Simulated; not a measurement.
Fr IX, 79 electrons, occupied as [Xe] 4f14 5d10 6s1.

Calculated with a radial shooting solver on a logarithmic mesh with Libxc functionals: Dirac Kohn-Sham, LDA (Slater exchange, Perdew-Wang correlation), spin-unpolarised, spherical densities, finite nucleus; Fermi nuclear charge, rms radius 5.6951 fm.

Energy parts (hartree):
part                       energy
total                 -24290.8809
kinetic                28909.6152
electron-nucleus      -61699.9575
Hartree                 8916.2872
exchange-correlation    -416.8257

Orbitals (lengths in bohr, moments of r in powers of bohr; r(90%) holds 90 % of the orbital's charge):
orbital,occ.,eigenvalue (hartree),<r>,r(90%),<1/r>
1s1/2,2,-3716.371,0.01481,0.0273,111.2
2s1/2,2,-682.3675,0.06152,0.0969,27.80
2p1/2,2,-657.5585,0.05012,0.0843,27.78
2p3/2,4,-550.7693,0.05968,0.0970,21.36
3s1/2,2,-171.0844,0.1600,0.236,10.16
3p1/2,2,-159.6923,0.1507,0.228,10.08
3p3/2,4,-135.4654,0.1680,0.251,8.394
3d3/2,4,-116.8066,0.1453,0.226,8.299
3d5/2,6,-111.7528,0.1505,0.233,7.940
4s1/2,2,-44.15789,0.3503,0.502,4.345
4p1/2,2,-39.09831,0.3496,0.507,4.239
4p3/2,4,-32.95693,0.3852,0.557,3.653
4d3/2,4,-24.72569,0.3850,0.572,3.468
4d5/2,6,-23.58201,0.3960,0.588,3.341
4f5/2,6,-12.80881,0.3940,0.617,3.046
4f7/2,8,-12.52797,0.3996,0.625,2.999
5s1/2,2,-11.76617,0.7479,1.06,1.884
5p1/2,2,-9.89172,0.7847,1.12,1.772
5p3/2,4,-8.54885,0.8649,1.23,1.560
5d3/2,4,-5.80628,0.9899,1.44,1.333
5d5/2,6,-5.61232,1.018,1.48,1.289
6s1/2,1,-4.29824,1.568,2.19,0.8479
6p1/2,0,-3.70388,1.695,2.38,0.7795
6p3/2,0,-3.39983,1.832,2.56,0.7133
5f5/2,0,-2.87645,1.466,2.21,0.8647
5f7/2,0,-2.85435,1.482,2.23,0.8542
7s1/2,0,-2.22828,2.797,3.86,0.4770

The highest occupied level is 6s1/2 at -116.96 eV. The density falls to 0.001 e/bohr^3 at r = 2.67 bohr. For comparison, the ionisation energy in NIST's Atomic Spectra Database is 120 eV (theoretical). In exact Kohn-Sham theory the highest level is minus the ionisation energy, but local and semilocal functionals leave it too shallow, through self-interaction and a potential that decays too fast; potentials with the right tail come closer. Summed over all electrons, <r^2> = 26.34 bohr^2, which gives a Langevin (diamagnetic) susceptibility term of -20.9 x 10^-6 cm^3/mol. The electron density at the nucleus is 4.069e+06 e/bohr^3.

Beside tabulated values, note that spin-unpolarised runs miss the spin-polarisation part of the exchange energy of open shells.

The run behind this took 0.16 s of wall time on one thread (processor not recorded).
